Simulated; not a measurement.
Reactions of `O=C[CH](Cl)[GeH3]`.

Isolated molecules relaxed with PBE0-D4/def2-TZVP; ΔE leaves out vibrations. CBS: MP2 limit from def2 TZ/QZ plus the TZ coupled-cluster correction, frozen cores. This one scheme is used for every species, atoms too. For atomizations the MP2-based limit and the directly extrapolated one differ by several kJ/mol either way, and by 10 to 25 for some Ge, Se and Sn compounds, so smaller differences from it don't rank the levels. DFT in def2-TZVPP. No spin–orbit coupling; open shells (•) take unrestricted orbitals. Spin–orbit coupling would lower the free atoms: a little for C, Cl, O; clearly for Ge. Elements past krypton have def2 core potentials. Bonds to Ge, Te are less sure, by a few kJ/mol each and by 10 to 20 or more in all where they break to atoms, as the def2 sets lack core-valence functions. Scalar relativity is left out up to krypton. One conformer a species, not always the lowest.

```
                                                          reaction  CCSD(T)/CBS(def2) (kJ/mol)
`O=C[CH](Cl)[GeH3]` + `OC(F)(F)F` → `FC(F)(F)[O][GeH3]` + `O=CCCl`                         -46
                 `O=C[CH](Cl)[GeH3]` + H₂ → `O=C[CH2][GeH3]` + HCl                         -98
                `O=C[CH](Cl)[GeH3]` → 2 C• + Cl• + Ge• + 5 H• + O•                           ?
   `O=C[CH](Cl)[GeH3]` + `SC[TeH]` → `O=C[Te]CS` + `Cl[CH2][GeH3]`                         -17
```

Task: Fill in the missing values. (Estimate.)

Result: Computed: `O=C[CH](Cl)[GeH3]` → 2 C• + Cl• + Ge• + 5 H• + O•: +3484.9 kJ/mol.

Largest T1 diagnostic: 0.016, for `O=C[Te]CS`.

Wall-clock times of runs on species here (2 to 10 atoms): PBE0-D4/def2-TZVPP single point (10 runs), 0.05 to 4.4 s each; PBE0-D4/def2-TZVP relaxation (10 runs), 0.15 to 54 s each; CCSD(T)/def2-TZVPP single point (10 runs), 0.1 s to 6.7 min each; PBE0-D4/def2-TZVP vibrational analysis (9 runs), 0.15 s to 3.5 min each. They ran on 2 to 4 threads of various Arm Neoverse and Intel Xeon processors (where recorded). Some hosts were shared, so the times are rough. The program was a development build.
